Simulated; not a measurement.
Results of a calculation; reference values are marked as such.
Question: Ionisation of Bk3+, [Rn] 5f8, to Bk4+, [Rn] 5f7, under several functionals. Scalar-relativistic Kohn-Sham, spin-unpolarised, spherical densities, point nucleus; a radial shooting solver on a logarithmic mesh with Libxc functionals. Known Delta-SCF values: SOGGA 39.545 eV. What does B86b exchange with PBE correlation give, and what is its highest occupied eigenvalue?

Answer: 39.627 eV by Delta-SCF; the 5f eigenvalue is -31.816 eV. NIST: 36.0 eV (semi-empirical).

Beside tabulated values, note that spin-unpolarised runs miss the spin-polarisation part of the exchange energy of open shells, and scalar-relativistic runs lack spin-orbit coupling.

Timing: 16 timed runs behind this took 0.19 to 0.21 s of wall time each (median 0.2 s), on one thread (processor not recorded).
